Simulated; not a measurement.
An input meant for MoN(OH)3 (MoNO₃H₃) (charge 0, singlet; with a point charge).

```yaml
crystal:
  periodic: [true, true, true]
  atoms:
    - {symbol: Mo, position_ang: [-0.000433, -0.000776, -0.039704]}
    - {symbol: N, position_ang: [0.016605, 0.030586, 1.597343]}
    - {symbol: O, position_ang: [1.751020, 0.420298, -0.602275]}
    - {symbol: H, position_ang: [2.467551, 0.606743, 0.019299]}
    - {symbol: O, position_ang: [-1.258415, 1.294797, -0.587744]}
    - {symbol: H, position_ang: [-1.757824, 1.834665, 0.039685]}
    - {symbol: O, position_ang: [-0.510625, -1.748220, -0.537222]}
    - {symbol: H, position_ang: [-0.707879, -2.438083, 0.110629]}
basis:
  gaussian: {orbitals: def2-TZVP, point_charges: [{charge: -1.00, position_ang: [6.013, -0.052, 0.791]}]}
hamiltonian: {xc: {name: SVWN5}, pseudopotentials: {relativity: scalar}}
scf: {lower_state_search: light}
```

```sh
$ dft run in.yaml --threads 4 --pin off --events-out ev --progress --plain --max-ram 3916MiB
```

**Question.** Predict how the program answers.

**Answer.** The program refused the input. The species is marked periodic without a cell.
```
Error: YAML parse error: error: line 2 column 3: crystal: missing field `lattice` (a structure is typed as `lattice` and `atoms`, a molecule's as `atoms` in Å alone, or read from a run's directory, `checkpoint`)
 --> <input>:2:3
1 | crystal:
2 |   periodic: [true, true, true]
3 |   atoms:
4 |     - {symbol: Mo, position_ang: [-0.000433, -0.000776, -0.039704]}
```

The run behind this (8 atoms in its input) lasted 0.05 s of wall time on 4 threads of Arm Neoverse V2. The host was shared, so the time is rough. The program was a development build.
